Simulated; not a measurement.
Isomers of C5H13Ga (singlet), relaxed with PBE0-D4/def2-SVP; total energies from the program at RPA@PBE/def2-TZVP.

```
isomer           description  energy (Eh)
     A     GaEt2Me (C5H13Ga)  -2121.95566
     B  GaMe2(iPr) (C5H13Ga)  -2121.96078
     C  GaMe2(nPr) (C₅H₁₃Ga)  -2121.96274
```

Correlated methods freeze 14 core orbitals; core or outer-core shells of Ga are correlated, in sets that lack core-valence functions.

Work out the relative energies (1 Eh = 2625.5 kJ/mol) and the Boltzmann populations at 298 K from electronic energies alone (R = 8.314 J/mol/K).

ΔE: A 18.6, B 5.1, C 0.0 kJ/mol. RT = 2.48 kJ/mol. Factors exp(−ΔE/RT): A 0.000553, B 0.128, C 1; sum 1.129. Populations: A 0.0 %, B 11.3 %, C 88.6 %. Zero-point energy, vibrational entropy and symmetry numbers are left out and can shift these; an error of 4 kJ/mol changes a ratio by a factor of 5.0. Over the other density-functional and correlated levels in def2 sets, the gap between C and B ranges from 4 to 7 kJ/mol.

Cost: 3 timed runs behind this (inputs of 19 atoms) took 9 to 11 s of wall time each, on 4 threads of Arm Neoverse V2. Launch command: `dft run in.yaml --threads 4 --pin off --events-out ev --progress --plain --max-ram 4787MiB`. The hosts were shared, and the program was a development build.
